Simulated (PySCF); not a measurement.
Dipole moment and polarisability of n-butyl vinyl ether

Compound: n-butyl vinyl ether, C6H12O.
Numbering: `[CH2:1]=[CH:2][O:3][CH2:4][CH2:5][CH2:6][CH3:7]` (hydrogens: H8, H9 on C1; H10 on C2; H11, H12 on C4; H13, H14 on C5; H15, H16 on C6; H17, H18, H19 on C7)

Cartesian coordinates in Å at the GFN2-xTB level; atoms count from 1:
```xyz
19
C6H12O angstrom
C      3.5128    0.0879   -0.1807
C      2.8634   -0.8391    0.5063
O      1.5332   -0.9737    0.7007
C      0.6806   -0.0152    0.1055
C     -0.7572   -0.3714    0.4641
C     -1.7528    0.6145   -0.1397
C     -3.1894    0.2543    0.2176
H      3.0245    0.8934   -0.6982
H      4.5840    0.0575   -0.2419
H      3.3833   -1.6393    1.0171
H      0.8146   -0.0216   -0.9854
H      0.9290    0.9887    0.4774
H     -0.9661   -1.3803    0.1043
H     -0.8530   -0.3800    1.5511
H     -1.5302    1.6206    0.2228
H     -1.6403    0.6212   -1.2261
H     -3.8818    0.9685   -0.2219
H     -3.4374   -0.7378   -0.1526
H     -3.3271    0.2612    1.2964
```

Level: B3LYP/def2-SVPD (PySCF), static field, nuclei fixed, core orbitals frozen in the response. The polarisability tensor in these axes (au):

```
x   101.32   0.55  -3.23
y     0.55  72.03  -5.63
z    -3.23  -5.63  68.03
```

Give the principal values, the mean and the anisotropy Δα = √{½[(α1 − α2)² + (α2 − α3)² + (α1 − α3)²]}.

Principal values 63.90, 75.80 and 101.67 au; mean 80.46 au = 11.92 Å³ = 13.27 × 10⁻⁴⁰ C²·m²/J; Δα = 33.45 au (42 % of the mean).

What is the dipole moment, and where does it point?

(-0.75, 0.71, -0.43) D, 1.12 D in size, pointing from the negative to the positive side. Measured along this direction, the outermost atoms are H10 at the negative end and H17 at the positive end.

Give the principal axes and the span of the nuclei along them.

Largest value along (0.99, 0.04, -0.10), where the nuclei span 8.38 Å; middle along (-0.09, 0.82, -0.56), 3.57 Å; least along (0.06, 0.57, 0.82), 1.78 Å. The response follows the extents in order.

In a dilute gas of rigid molecules at 500 K, how does the orientational term μ²/3kT compare with the electronic polarisability?

In Gaussian units μ²/3kT = 6.06 Å³ against 11.92 Å³, a ratio of 0.51; the Debye molar polarisation (4π/3)N_A(α + μ²/3kT) is 45.4 cm³/mol, leaving out the vibrational part.

Molar refractivity from α?

Lorentz–Lorenz: R = (4π/3)N_A α = 2.5225 cm³/(mol·Å³) × 11.92 Å³ = 30.1 cm³/mol, in the limit of long wavelengths.

Isolated species at its GFN2-xTB geometry (one conformer only).

The run behind these numbers computed excited states as well. On one thread of an Arm Neoverse V1, shared host, this took 41 s wall.
